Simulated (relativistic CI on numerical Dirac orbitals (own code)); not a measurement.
## One change at a time: Fm20+

Base calculation: Dirac-Coulomb-Breit CI, separate exchange-only KLI orbitals for each configuration, a model potential for QED, unscaled Slater integrals.

Configuration list (outside the closed core [Xe] 4f14): 5d¹⁰6s², 5d¹⁰6s5f, 5d¹⁰6s6p, 5d¹⁰6s6d, 5d⁹6s²5f, 5d¹⁰5f6d, 5d¹⁰6s6f, 5d¹⁰6p6d, 5d¹⁰5f5g, 5d¹⁰5f², 5d⁹5f³, 5d¹⁰6p², 5d⁹5f6p², 5d¹⁰5f6p, 5d⁹5f²6p. Double excitations out of closed p, d and f shells are left out; levels of such configurations are missing from the list, as are those of other unlisted configurations, and high levels can miss mixing partners.

Variants: (1) Breit term removed; (2) QED terms removed. Shifts of the energy above 5d¹⁰6s² ¹S0, in cm⁻¹, for the lowest level and the first level of each name with at least 55 % of one term (blank where a level changes its place among those of its configuration and J or its character, or is not in the variant):

| Level | Base | Δ(1) | Δ(2) |
| --- | --- | --- | --- |
| 5d¹⁰6s² ¹S0 | 0 | 0 | 0 |
| 5d¹⁰6s5f ³F°2 | 119674 | +3214 | +3383 |
| 5d¹⁰6s5f ³F°3 | 124198 | +3284 | +3377 |
| 5d¹⁰6s5f ³F°4 | 145678 | +4155 | +3284 |
| 5d¹⁰6s5f ¹F°3 | 155510 | +4075 | +3291 |
| 5d¹⁰6s6p ³P°0 | 228980 | -2121 | +2498 |
| 5d¹⁰6s6p ³P°1 | 246267 | -2061 | +2499 |
| 5d¹⁰5f² ³H4 | 271985 | +6388 | +6754 |
| 5d¹⁰5f² ³F2 | 283737 | +6334 | +6743 |
| 5d¹⁰5f² ³H5 | 295693 | +7296 | +6659 |
| 5d¹⁰5f² ³F3 | 303198 | +7184 | +6657 |
| 5d¹⁰5f² ³H6 | 313473 | +7794 | +6613 |
| 5d¹⁰5f² ³P0 | 317928 | +6338 | +6727 |
| 5d¹⁰5f² ³F4 | 329368 | +8119 | +6562 |
| 5d¹⁰5f² ³P1 | 331615 | +7064 | +6659 |
| 5d¹⁰5f² ¹I6 | 337152 | +7834 | +6608 |
| 5d¹⁰5f² ³P2 | 351111 | +7951 | +6565 |
| 5d¹⁰5f² ¹S0 | 392654 | +7562 | +6561 |
| 5d¹⁰5f6p ³G3 | 402165 | +1101 | +5910 |
| 5d¹⁰6s6p ³P°2 | 507068 | +762 | +2481 |
| 5d¹⁰6s6p ¹P°1 | 539815 | +795 | +2477 |
| 5d¹⁰6p² ³P0 | 559433 | -4130 | +5033 |

At this charge transitions that keep the count of f electrons are usually good to a few per cent. Terms inside the open d or f shell come out 10 to 20 % too wide with unscaled integrals. Levels that differ in their count of f electrons can be misplaced by several ten thousand cm⁻¹, since the correlation energy of f electrons is missing or only estimated; rates across such gaps can be off by orders of magnitude.

Ionisation energy from one configuration of each of the two ions, the ground ones as tabulated or assumed: base 429.902 eV; Breit term removed 430.284 eV; QED terms removed 430.259 eV. The NIST ASD value (theoretical) is 430 ± 4 eV.

LS names give the leading component of a level, which can be under half, so a name can repeat, a term be missing and a line seem to break the LS rules.

Cost: 3 timed runs behind this needed 1.2 to 1.5 s of wall time each, on one thread of Intel Xeon 6975P-C (Granite Rapids). The hosts were shared, so the times are rough.
